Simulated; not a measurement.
Reactions of CH$_{8}$O$_{2}$Si$_{2}$, SMILES `CO[SiH2][SiH2]O`.

Calculated with an electronic-structure code (gas phase, PBE0-D4/def2-TZVP geometries, no zero-point term in ΔE). CBS: MP2 limit from def2 TZ/QZ plus the TZ coupled-cluster correction, frozen cores. This one scheme is used for every species. Functionals use def2-TZVPP. B3LYP here is the variant with VWN-RPA as its local correlation; programs differ in this. Open shells (•) are unrestricted, without spin–orbit coupling. def2 core potentials past Kr. For Se, Sn outer-core shells are correlated without core-valence functions, which leaves a few kJ/mol of doubt a bond. Scalar relativity is left out up to krypton. Each species was taken in one conformer, which may not be the lowest.

```
                                                                             reaction  B3LYP-D4 (eV)  CCSD/CBS(def2) (eV)  CCSD(T)/CBS(def2) (eV)
`CO[SiH2][SiH2]O` + `O[SiH](O)S[SiH](O)F` → `O[SiH2]S[SiH](O)O` + `CO[SiH2][SiH](O)F`           0.03                 0.02                    0.03
                                   `CO[SiH2][SiH2]O` + H–F → `O[SiH2][SiH2]F` + CH₃OH          -0.41                -0.41                   -0.38
                                         `CO[SiH2][SiH2]O` → `CO[SiH2]`• + `O[SiH2]`•           3.18                 3.37                    3.41
          `CO[SiH2][SiH2]O` + `F[SiH2]S[SiH3]` → `CO[SiH2]S[SiH2]F` + `O[SiH2][SiH3]`          -0.21                -0.18                   -0.19
                               `CO[SiH2][SiH2]O` + `C=N` → `C=N[SiH2][SiH2]O` + CH₃OH           0.46                 0.50                    0.48
                   `CO[SiH2][SiH2]O` + `[AlH2][SH]` → `C[S][AlH2]` + `O[SiH2][SiH2]O`          -0.33                -0.36                   -0.39
                          `CO[SiH2][SiH2]O` + `CCOBCl` → `CO[SiH2][SiH2]Cl` + `CCOBO`          -0.60                -0.60                   -0.59
           `CO[SiH2][SiH2]O` + `[SH][SnH2][SH]` → `O[SiH2][SiH2]S` + `C[O][SnH2][SH]`           0.71                 0.71                    0.67
                        `CO[SiH2][SiH2]O` + `[SiH3]S` → `CO[SiH2]S[SiH3]` + `O[SiH3]`          -0.91                -0.95                   -0.97
                              `CO[SiH2][SiH2]O` + H₂Se → `O[SiH2][SiH2][SeH]` + CH₃OH           0.16                 0.14                    0.11
```

Largest T1 diagnostic: 0.015, for `O[SiH2]`•.

Wall times of runs on species here (2 to 13 atoms): PBE0-D4/def2-TZVPP single point (28 runs), 0.15 to 7.5 s each on 2 to 4 threads, plus one NVIDIA H100 GPU for 5 of the runs; B3LYP-D4/def2-TZVPP single point (28 runs), 0.25 to 18 s each on 2 to 4 threads, plus one NVIDIA H100 GPU for 5 of the runs; PBE0-D4/def2-TZVP relaxation (28 runs), 0.76 s to 2 min each on 2 to 4 threads, plus one NVIDIA H100 GPU for 6 of the runs; PBE0-D4/def2-TZVP vibrational analysis (19 runs), 1.2 s to 8.5 min each on 2 to 4 threads. They ran on various AMD EPYC, Arm Neoverse and Intel Xeon processors (where recorded). Some hosts and some GPUs were shared, and the program was a development build.
